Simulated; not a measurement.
Results of a calculation; reference values are marked as such.
Kinetic energies: the exact non-interacting value of the Kohn-Sham orbitals and orbital-free approximations, as 100 (|E| - |E exact|)/|E exact|, negative where the magnitude is too small. Species: Xe [Xe]; Cs+ [Xe]. Level of theory: non-relativistic Kohn-Sham, r2SCAN, spin-polarised, spherical densities, point nucleus; meta-GGA in the generalised Kohn-Sham scheme (a radial shooting solver on a logarithmic mesh with Libxc functionals). Every spin shell is full or empty, so the densities are truly spherical. Functionals are evaluated on that one density, not self-consistently.

| functional | Xe | Cs+ |
|---|---|---|
| exact (hartree) | 7232.24 | 7553.89 |
| Thomas-Fermi | -5.18 | -5.16 |
| von Weizsacker | -59.46 | -59.70 |
| TF + vW | +35.36 | +35.14 |
| TF + vW/9 | -0.67 | -0.68 |
| TF + vW/5 | +2.93 | +2.90 |
| APBEK | +0.11 | +0.10 |
| revAPBEK | +0.29 | +0.27 |
| Perdew 92 | -0.67 | -0.67 |
| Thakkar | -0.60 | -0.61 |
| Pearson | -0.90 | -0.90 |
| LKT | +18.63 | +18.50 |
| PG1 | +14.62 | +14.51 |
| DePristo-Kress | -0.11 | -0.12 |
| Ernzerhof | -0.41 | -0.42 |

Time and hardware: of two timed runs behind this, the shorter took 0.22 s of wall time and the longer 0.23 s, on one thread (processor not recorded).
